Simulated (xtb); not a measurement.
The aim was a calculation of O3W (SMILES [O]=[W](=[O])=[O]), singlet, at a GFN2-xTB geometry (such geometries of metal compounds can be far from the true shape), atoms displaced at random by about 0.06 Å a coordinate with GFN2-xTB (xtb).

Input for xtb:
```
$ xtb mol.xyz --gfn 2 --chrg 0 --uhf 0 --opt --iterations 3 --json

# file mol.xyz
4

W     -0.03065379    -0.04040137    -0.08009373
O      1.48383567    -0.29006901    -0.64415839
O     -0.48366341    -0.92203810     1.49722232
O     -1.18935218     1.15009499    -0.72188104
```

What the program printed (banner, timings and long lists left out):

```
          :  Broyden damping             0.4000000          :
          :  net charge                          0          :
          :  unpaired electrons                  0          :
          ...................................................

 iter      E             dE          RMSdq      gap      omega  full diag
   1      1.6938138  0.169381E+01  0.437E+01    0.21       0.0  T
   2     -7.3625378 -0.905635E+01  0.379E+01   28.11       1.0  T
   3    -10.9557313 -0.359319E+01  0.390E+01   13.02       1.0  T

   *** convergence criteria cannot be satisfied within 3 iterations ***

         #    Occupation            Energy/Eh            Energy/eV
      -------------------------------------------------------------
         1        2.0000           -0.7701862             -20.9578
       ...           ...                  ...                  ...
         6        2.0000           -0.5816421             -15.8273
         7        2.0000           -0.5809577             -15.8087
         8        2.0000           -0.5753983             -15.6574
         9        2.0000           -0.5748470             -15.6424
        10        2.0000           -0.5592060             -15.2168
        11        2.0000           -0.5554541             -15.1147
ERROR STOP

Error termination. Backtrace:
        12        2.0000           -0.5542262             -15.0813 (HOMO)
        13                         -0.0758447              -2.0638 (LUMO)
        14                         -0.0336159              -0.9147
        15                         -0.0256593              -0.6982
        16                         -0.0004440              -0.0121
        17                          0.1097642               2.9868
       ...                                ...                  ...
        21                          0.8695594              23.6619
      -------------------------------------------------------------
                  HL-Gap            0.4783816 Eh           13.0174 eV
             Fermi-level           -0.3150354 Eh           -8.5726 eV

########################################################################
[ERROR] Program stopped due to fatal error
-3- Single point calculation terminated
-2- xtb_calculator_singlepoint: Electronic structure method terminated
-1- scf: Self consistent charge iterator did not converge
########################################################################

abnormal termination of xtb
```

### Question
What went wrong, and how is it mended?

### Answer
--iterations 3 is too few SCF cycles. The run doesn't converge: `-1- scf: Self consistent charge iterator did not converge`. Mend: leave the default.
```diff
-$ xtb mol.xyz --gfn 2 --chrg 0 --uhf 0 --opt --iterations 3 --json
+$ xtb mol.xyz --gfn 2 --chrg 0 --uhf 0 --opt --json
```
The mended run converges to -14.58555 Eh.
